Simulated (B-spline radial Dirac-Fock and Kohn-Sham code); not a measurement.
No⁷⁺: non-radiative channels of the 4s vacancy

System: the No⁷⁺ ion in the configuration 1s2 2s2 2p6 3s2 3p6 3d10 4s2 4p6 4d10 4f14 5s2 5p6 5d10 5f9 6s2 6p6.

The run's input, task.json:

```json
{"items": [{
  "Z": 102,
  "q": 7,
  "cfg": [[1, 0, 2], [2, 0, 2], [2, 1, 6], [3, 0, 2], [3, 1, 6], [3, 2, 10], [4, 0, 2], [4, 1, 6], [4, 2, 10], [4, 3, 14], [5, 0, 2], [5, 1, 6], [5, 2, 10], [5, 3, 9], [6, 0, 2], [6, 1, 6]],
  "A": 259,
  "rrms": 5.8989,
  "do": ["binding", "quiet", "decay"],
  "holes": ["K", "L1", "L2", "L3", "M1", "M2", "M3", "M4", "M5", "N1", "N2", "N3", "N4", "N5", "N6", "N7"]
}]}
```

Launch: `python xray_run.py task.json out`

The computed values come from a B-spline atomic structure program: a relativistic independent-particle model: LDA orbitals of the hole state, radiative multipoles to third order, Auger rates from the Coulomb interaction with a continuum orbital, Dirac-Fock energies. Kinetic energies are configuration averages from the vacuum level; the two-hole energies are estimated from single-hole states.

| transition | kinetic energy (eV) | width (meV) | share (%) |
| --- | --- | --- | --- |
| N1-N2O6 | 60.44 | 876 | 7.3 |
| N1-N2O7 | 63.48 | 964 | 8.0 |
| N1-N3O2 | 65.70 | 967 | 8.0 |
| N1-N3O3 | 179.5 | 678 | 5.6 |
| N1-N4O1 | 301.2 | 350 | 2.9 |
| N1-N3O4 | 313.2 | 548 | 4.5 |
| N1-N3O5 | 330.8 | 679 | 5.6 |
| N1-N5O1 | 375.3 | 480 | 4.0 |
| N1-N6O1 | 804.4 | 420 | 3.5 |
| N1-N7O1 | 824.7 | 539 | 4.5 |

Coster-Kronig rates are the weakest part of this model and often come out 1.5 to 2.5 times too large. The listed channels hold 54 % of the non-radiative rate. Summed by principal shells, of 12.1 eV in all: NNO 71.3 %, NNP 13.9 %, NNN 9.4 %, NOO 4.4 %, NOP 0.9 %.
